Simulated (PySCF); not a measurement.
Order these species by their calculated properties.

Each SMILES stands for a single optimised conformer of the isolated species, non-relativistic unless stated. Electronic properties by PySCF.

The conformers computed, where there is a choice (atom-mapped SMILES and torsion angles):
- `[H]/[C:1]=[CH:2]\[C:3](=[O:4])[CH2:5][CH2:6][F:7]`: C1–C2–C3–O4 0°, C2–C3–C5–C6 180°, C3–C5–C6–F7 -179°
- `[CH:1]#[C:2][SiH:3][CH2:4][CH2:5][SiH3:6]`: C2–Si3–C4–C5 58°, Si3–C4–C5–Si6 70°
- `[CH:1]#[C:2][SiH2:3][CH:4][CH2:5][SiH3:6]`: C2–Si3–C4–C5 38°, Si3–C4–C5–Si6 95°
- `[CH:1]#[C:2][SiH2:3][CH2:4][CH2:5][SiH2:6]`: C2–Si3–C4–C5 -58°, Si3–C4–C5–Si6 -178°
- `[CH2:1]=[CH:2][C+:3]([CH2:4][F:5])[CH2:6][CH:7]([F:8])[F:9]`: C1–C2–C3–C4 -173°, C2–C3–C4–F5 173°, C2–C3–C6–C7 -90°, C3–C6–C7–F8 172°
- `[CH3:1][C:2](=[O:3])[O:4][SiH2:5][O:6][C:7]([CH3:8])=[O:9]`: C1–C2–O4–Si5 180°, C2–O4–Si5–O6 180°, O4–Si5–O6–C7 180°, Si5–O6–C7–C8 180°
- `[F:1][CH:2]([F:3])[O:4][CH:5]1[CH:6]=[CH:7][CH:8]=[CH:9]1`: F1–C2–O4–C5 -170°, C2–O4–C5–C6 77°
- `[F:1][CH:2]([F:3])[C:4]1=[CH:5][O:6][CH:7]=[CH:8][CH2:9]1`: F1–C2–C4–C5 -105°
- `[O:1]=[C:2]([O-:3])/[CH:4]=[CH:5]\[CH:6]([Cl:7])[Cl:8]`: O1–C2–C4–C5 180°, C4–C5–C6–Cl7 121°
- `[NH2:1][SiH2:2][SiH2:3][SiH3:4]`: N1–Si2–Si3–Si4 20°, H–N1–Si2–Si3 51°, H–N1–Si2–Si3 -171°
- `[H]/[C:1]=[CH:2]\[C:3]1([F:4])[CH2:5][O:6][CH2:7]1`: C1–C2–C3–F4 0°

Question: Rank by isotropic g value, lowest first (unrestricted B3LYP/pcH-1, mean-field spin–orbit at GFN2-xTB geometries).
A. `C#C[SiH2]CC[SiH2]` [radical]
B. `[SiH3]C[CH][SiH2]C#C` [radical]
C. `[H]/[C]=C\C(=O)CCF` [radical]
D. `C(C[SiH]C#C)[SiH3]` [radical]

Answer: C (2.00229), B (2.00257), D (2.00309), A (2.00337).

Question: Rank by lowest singlet excitation, highest first (TDDFT PBE0/def2-SVPD at GFN2-xTB geometries).
A. `FC(F)C1=COC=CC1`
B. `FC(F)OC1C=CC=C1`
C. `C=C[C+](CF)CC(F)F`
D. `C(C)(O[SiH2]OC(=O)C)=O`

Answer: D (5.88 eV), A (4.93 eV), B (4.62 eV), C (4.11 eV).

Give the two extremes of that set as wavelengths.

`C=C[C+](CF)CC(F)F`: 302 nm; `CC(=O)O[SiH2]OC(C)=O`: 211 nm.

Question: Rank by electronic spatial extent ⟨r²⟩ about the centre of nuclear charge, highest first (PBE0/def2-SVPD at GFN2-xTB geometries).
A. `FC(F)C1=COC=CC1`
B. `FC(F)OC1C=CC=C1`
C. `C=C[C+](CF)CC(F)F`
D. `CC(=O)O[SiH2]OC(C)=O`

Answer: D (1993 bohr²), B (1317 bohr²), C (1259 bohr²), A (1202 bohr²).

Question: Rank by HOMO energy, highest first (PBE0/def2-SVPD at GFN2-xTB geometries).
A. `FC(F)C1=COC=CC1`
B. `FC(F)OC1C=CC=C1`
C. `CC(=O)O[SiH2]OC(C)=O`
D. `C=C[C+](CF)CC(F)F`

Answer: A (-6.62 eV), B (-6.97 eV), C (-8.40 eV), D (-14.19 eV).

Give the two extremes of that set in hartree.

`C=C[C+](CF)CC(F)F`: -0.522 Eh; `FC(F)C1=COC=CC1`: -0.243 Eh.

Question: Rank by smallest rotational constant, highest first (GFN2-xTB).
A. `[H]/[C]=C\C1(F)COC1` [radical]
B. `CC(=O)O[SiH2]OC(C)=O`
C. `ClC(Cl)/C=C\C(=O)[O-]`
D. `C#C[SiH2][CH]C[SiH3]` [radical]
E. `N[SiH2][SiH2][SiH3]`
F. `C#C[SiH2]CC[SiH2]` [radical]
G. `FC(F)C1=COC=CC1`

Answer: A (1.933 GHz), E (1.314 GHz), D (0.963 GHz), G (0.912 GHz), F (0.824 GHz), C (0.704 GHz), B (0.545 GHz).

Give the two extremes of that set in cm⁻¹.

`CC(=O)O[SiH2]OC(C)=O`: 0.0182 cm⁻¹; `[H]/[C]=C\C1(F)COC1` [doublet state]: 0.0645 cm⁻¹.

Question: Rank by lowest triplet excitation (Tamm–Dancoff), highest first (TDA PBE0/def2-SVPD at GFN2-xTB geometries).
A. `FC(F)C1=COC=CC1`
B. `C=C[C+](CF)CC(F)F`
C. `FC(F)OC1C=CC=C1`
D. `CC(=O)O[SiH2]OC(C)=O`

Answer: D (5.33 eV), A (3.66 eV), C (2.74 eV), B (2.60 eV).

By how much do the two ends of that ranking differ?

By 2.73 eV, between `CC(=O)O[SiH2]OC(C)=O` and `C=C[C+](CF)CC(F)F`.

Run times: 11 timed runs behind this (inputs of 11 to 17 atoms) took 27 to 85 s of wall time each (median 46 s), on one thread of various Arm Neoverse processors. The hosts were shared with other jobs.
